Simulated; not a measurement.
Dispersion coefficients C6 (hartree bohr^6) between ground-configuration atoms and ions, from the Casimir-Polder integral (3/pi) of alpha_A(iw) alpha_B(iw). Method: scalar-relativistic Kohn-Sham, LB94 model potential, spin-polarised, spherical densities, finite nucleus; open shells are filled with parallel spins first (spin-orbit coupling, left out, can overturn this in heavy ions); Fermi nuclear charge, rms radius of each element as measured or else 0.836 A^(1/3) + 0.57 fm; computed with a radial shooting solver on a logarithmic mesh with Libxc functionals. Response by self-consistent Sternheimer equations with the Hartree and adiabatic LDA kernel, the relativistic mass of each level held fixed and spin-orbit coupling left out. For heavy and open-shell atoms this level of theory can miss by tens of per cent.

\begin{tabular}{lrrrrrrrr}
C6 & Th3+ & Mn & Ti2+ & S & Al+ & Mn+ & V3+ & Bh \\ \hline
Th3+ & 81.37 &  &  &  &  &  &  &  \\
Mn & 157.4 & 458.7 &  &  &  &  &  &  \\
Ti2+ & 33.27 & 63.57 & 13.63 &  &  &  &  &  \\
S & 98.19 & 236.0 & 39.92 & 136.4 &  &  &  &  \\
Al+ & 77.56 & 214.1 & 31.43 & 115.0 & 102.0 &  &  &  \\
Mn+ & 83.48 & 218.3 & 33.88 & 118.4 & 103.7 & 106.8 &  &  \\
V3+ & 21.18 & 36.08 & 8.706 & 23.66 & 17.97 & 19.90 & 5.741 &  \\
Bh & 195.9 & 478.4 & 79.65 & 270.3 & 230.6 & 238.5 & 47.47 & 540.3 \\
\end{tabular}

Static polarisabilities (bohr^3): Th3+ ([Rn] 5f1) 12.28, Mn ([Ar] 3d5 4s2) 54.60, Ti2+ ([Ar] 3d2) 4.442, S ([Ne] 3s2 3p4) 19.94, Al+ ([Ne] 3s2) 21.49, Mn+ ([Ar] 3d5 4s1) 22.47, V3+ ([Ar] 3d2) 2.213, Bh ([Rn] 5f14 6d5 7s2) 44.03. The combination rule 2 Ca Cb / ((alpha_b/alpha_a) Ca + (alpha_a/alpha_b) Cb) gives 160.5 for Th3+-Mn, against 157.4 from the integral.

Run times: 8 timed runs behind this took 0.31 to 2.2 s of wall time each (median 0.54 s), on one thread (processor not recorded).
